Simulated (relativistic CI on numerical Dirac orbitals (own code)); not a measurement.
**Sensitivity of the levels of Cm78+ to α and to the nuclear radius**

Calculated at this level of theory: Dirac-Coulomb-Breit CI, orbitals from a KLI potential per configuration, derivatives by finite differences, unscaled Slater integrals, QED left out (own radial code, finite nucleus).

Configuration list (outside the closed core [Ne]): 3s²3p⁶, 3s²3p⁵3d, 3s3p⁶3d, 3p⁶3d², 3p⁵3d³. Double excitations out of closed p, d and f shells are left out; levels of such configurations are missing from the list, as are those of other unlisted configurations, and high levels can miss mixing partners.

With x = (α/α₀)² − 1 an excitation energy changes as ω = ω₀ + qx; K = 2q/ω₀ is the relative enhancement. Terms are leading LS components, so labels can repeat. The field-shift factor is F = δν/δ⟨r²⟩ for the transition from the lowest level.

Lowest level 3s²3p⁶ ¹S0.

| Level | ω₀ (cm⁻¹) | q (cm⁻¹) | F (GHz/fm²) |
| --- | --- | --- | --- |
| 3s²3p⁵3d ³P°0 | 2718800 | 287100 | 149 |
| 3s²3p⁵3d ³P°1 | 2860488 | 298600 | 153 |
| 3s²3p⁵3d ³F°3 | 2878999 | 266600 | 151 |
| 3s²3p⁵3d ³D°2 | 2932830 | 281800 | 152 |
| 3s²3p⁵3d ³F°4 | 4902076 | 2.45e+06 | 344 |
| 3s²3p⁵3d ¹D°2 | 4969835 | 2.466e+06 | 344 |
| 3s²3p⁵3d ³D°3 | 5092643 | 2.467e+06 | 348 |
| 3s²3p⁵3d ¹P°1 | 5425385 | 2.498e+06 | 333 |
| 3s²3p⁵3d ³F°2 | 12990054 | 1.503e+07 | -8770 |
| 3s²3p⁵3d ³D°1 | 13417290 | 1.513e+07 | -8810 |
| 3s²3p⁵3d ³P°2 | 15119016 | 1.725e+07 | -8580 |
| 3s²3p⁵3d ³F°3 | 15174150 | 1.725e+07 | -8590 |
| 3s3p⁶3d ³D1 | 15817447 | 1.601e+07 | -69200 |
| 3s3p⁶3d ³D2 | 15901280 | 1.603e+07 | -69300 |
| 3s3p⁶3d ³D3 | 17918505 | 1.819e+07 | -69100 |
| 3s3p⁶3d ¹D2 | 18081798 | 1.825e+07 | -69300 |
| 3p⁶3d² ³F2 | 31826120 | 3.204e+07 | -139000 |
| 3p⁶3d² ³P0 | 32118721 | 3.208e+07 | -139000 |
| 3p⁶3d² ³F3 | 33883806 | 3.424e+07 | -138000 |
| 3p⁶3d² ³P2 | 34007522 | 3.424e+07 | -138000 |
| 3p⁶3d² ¹G4 | 34040953 | 3.423e+07 | -138000 |
| 3p⁶3d² ³P1 | 34075093 | 3.427e+07 | -138000 |
| 3p⁵3d³ ³D°2 | 34584728 | 3.231e+07 | -138000 |

At this charge energies of transitions that change n are usually good to better than 1 %, and those within a shell (Δn = 0) to a few per cent.

Problem. Which transition from the lowest level has the largest |K|?

Solution. 3s²3p⁵3d ³F°2 at 12990054 cm⁻¹, K = 2.31.
